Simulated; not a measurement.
F6Ga2, singlet, geometry from GFN2-xTB (such geometries of metal compounds can be far from the true shape). Base run: R2SCAN/3-21G run with an electronic-structure code.

Here is a job for the program.
Input:
```yaml
crystal:
  periodic: [false, false, false]
  atoms:
    - {symbol: Ga, position_ang: [1.49344087, -0.01219312, 0.00487667]}
    - {symbol: Ga, position_ang: [-1.49344087, 0.01219312, -0.00487667]}
    - {symbol: F, position_ang: [0.00997629, 1.22366173, 0.00435718]}
    - {symbol: F, position_ang: [2.24652535, -0.02381665, 1.54492966]}
    - {symbol: F, position_ang: [2.25665567, -0.01294933, -1.53022501]}
    - {symbol: F, position_ang: [-0.00997629, -1.22366173, -0.00435718]}
    - {symbol: F, position_ang: [-2.25665567, 0.01294933, 1.53022501]}
    - {symbol: F, position_ang: [-2.24652535, 0.02381665, -1.54492966]}
basis:
  gaussian:
    orbitals: 3-21G.json
hamiltonian:
  xc: r2scan
```
The basis file holds 3-21G in the JSON format of the Basis Set Exchange.

Each row names what was changed in the base input (with any setting that the change needs).

```csv
change,E (Eh),core-seconds (rough)
base,-4426.64725,10
functional = BHLYP,-4426.85961,7
functional = blyp,___,4
functional = cam_b3lyp,-4427.15354,8
functional = revpbe,-4426.53455,4
functional = blyp; dispersion = d4,___,5
functional = pbe,-4425.88431,3
functional = b3lyp5,-4426.70230,7
functional = wB97X,-4427.04234,20
functional = lc_wpbe,-4426.20874,6
functional = b3lyp,___,8
functional = blyp; dispersion = d3bjatm,-4427.12102,4
functional = b3lyp; dispersion = d3bjatm,___,8
```

**Question.** What belongs in the gaps?

**Answer.** 
- functional = blyp, E (Eh): -4427.10926
- functional = blyp; dispersion = d4, E (Eh): -4427.12578
- functional = b3lyp, E (Eh): -4427.15587
- functional = b3lyp; dispersion = d3bjatm, E (Eh): -4427.16575

Total energies compare only within one method and basis.
